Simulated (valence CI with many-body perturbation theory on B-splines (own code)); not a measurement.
## Forbidden lines of Cn LXXX

Method: configuration interaction combined with many-body perturbation theory (CI+MBPT): five valence electrons over a frozen Dirac-Fock core [Ar] 3d10, radial functions for each j: 9 s, 9 p, 8 d, 6 f, 3 g, 1 h, with the one-electron correlation potential Σ1, the two-electron term Σ2, the three-electron term Σ3, Breit, model QED; selected CI, second order for the rest (own B-spline code, finite nucleus).

No measured spectrum was set against this ion. As an estimate, large intervals hold to a few tenths of a per cent, small ones and those within an open d or f shell to about a per cent. Among the levels kept, up to 610 cm⁻¹ of a level comes from second order outside the variational space, and about a tenth of that is noise between levels of different J, which matters for small intervals. The start configuration was taken from a lighter ion of the sequence.

Lines 1 to 20 of 20 in falling wavelength, among levels below 14396 × 10³ cm⁻¹, chosen from the decays that carry over 1 % of a level's rate. Wavelengths and rates use the calculated energies. Electric multipoles are in the length gauge, E1 and E2 with the static RPA response of the core. Weak lines are less certain than strong ones. Lines between different terms over intervals too small for the method are left out, as are lines whose strength nearly cancels. The highest levels of a list are the least certain.

Levels are named by their leading jj configuration (3d3/2^4 stands for four electrons in 3d with j = 3/2), which in mixed levels can hold well under half, so a name can repeat and another be missing. Letters in brackets count levels of one name in rising energy.

| λ vac (Å) | Upper | Lower | Type | A (s⁻¹) | Branch % |
| --- | --- | --- | --- | --- | --- |
| 72.81 | (4s^2 4p1/2 4p3/2 4d5/2) J=9/2 | (4s^2 4p1/2 4p3/2 4d3/2) J=7/2 | M1 | 2.81e+07 | 1.3 |
| 13.45 | (4s^2 4p1/2 4p3/2 4d5/2) J=7/2 [a] | (4s^2 4p1/2^2 4d5/2) J=5/2 | M1 | 3.81e+09 | 45.1 |
| 13.45 | (4s^2 4p1/2 4p3/2 4d5/2) J=7/2 [a] | (4s^2 4p1/2^2 4d5/2) J=5/2 | E2 | 1.52e+08 | 1.8 |
| 13.31 | (4s^2 4p1/2 4p3/2 4d5/2) J=9/2 | (4s^2 4p1/2^2 4d5/2) J=5/2 | E2 | 1.10e+09 | 52.3 |
| 13.25 | (4s^2 4p1/2 4p3/2 4d3/2) J=5/2 [a] | (4s^2 4p1/2^2 4d3/2) J=3/2 | M1 | 2.05e+09 | 3.4 |
| 13.22 | (4s^2 4p1/2 4p3/2 4d3/2) J=1/2 [a] | (4s^2 4p1/2^2 4d3/2) J=3/2 | M1 | 4.18e+09 | 7.1 |
| 13.21 | (4s^2 4p1/2 4p3/2^2) J=3/2 | (4s^2 4p1/2^2 4p3/2) J=3/2 | M1 | 6.58e+09 | 91.6 |
| 13.21 | (4s^2 4p1/2 4p3/2^2) J=3/2 | (4s^2 4p1/2^2 4p3/2) J=3/2 | E2 | 5.96e+08 | 8.3 |
| 13.11 | (4s^2 4p1/2 4p3/2 4d3/2) J=7/2 | (4s^2 4p1/2^2 4d3/2) J=3/2 | E2 | 1.24e+09 | 6.6 |
| 13.09 | (4s^2 4p1/2 4p3/2^2) J=5/2 | (4s^2 4p1/2^2 4p3/2) J=3/2 | E2 | 2.22e+09 | 10.8 |
| 13.09 | (4s^2 4p1/2 4p3/2^2) J=5/2 | (4s^2 4p1/2^2 4p3/2) J=3/2 | M1 | 1.10e+09 | 5.3 |
| 12.92 | (4s^2 4p1/2 4p3/2^2) J=1/2 | (4s^2 4p1/2^2 4p3/2) J=3/2 | M1 | 3.44e+09 | 68.0 |
| 12.92 | (4s^2 4p1/2 4p3/2^2) J=1/2 | (4s^2 4p1/2^2 4p3/2) J=3/2 | E2 | 1.60e+09 | 31.6 |
| 8.568 | (4s 4p1/2^2 4p3/2 4d3/2) J=5/2 [a] | (4s^2 4p1/2^2 4p3/2) J=3/2 | E2 | 5.51e+09 | 2.1 |
| 8.552 | (4s 4p1/2^2 4d3/2^2) J=3/2 | (4s^2 4p1/2^2 4d3/2) J=3/2 | E2 | 5.11e+09 | 1.9 |
| 8.509 | (4s 4p1/2^2 4p3/2 4d3/2) J=7/2 | (4s^2 4p1/2^2 4p3/2) J=3/2 | E2 | 1.01e+10 | 4.0 |
| 8.493 | (4s 4p1/2^2 4d3/2^2) J=5/2 | (4s^2 4p1/2^2 4d3/2) J=3/2 | E2 | 1.94e+10 | 6.0 |
| 8.416 | (4s 4p1/2^2 4d3/2^2) J=1/2 | (4s^2 4p1/2^2 4d3/2) J=3/2 | E2 | 1.41e+10 | 4.3 |
| 7.463 | (4s 4p1/2^2 4p3/2 4d5/2) J=1/2 | (4s^2 4p1/2^2 4p3/2) J=3/2 | E2 | 2.97e+10 | 1.1 |
| 7.038 | (4s^2 4p1/2 4p3/2 4f5/2) J=1/2 | (4s^2 4p1/2^2 4p3/2) J=3/2 | E2 | 3.48e+10 | 2.1 |

Cost: the calculation behind this took 5.6 min of wall time on one thread of AMD EPYC 7R43 (Zen 3). The host was shared with other jobs, which can slow a run.
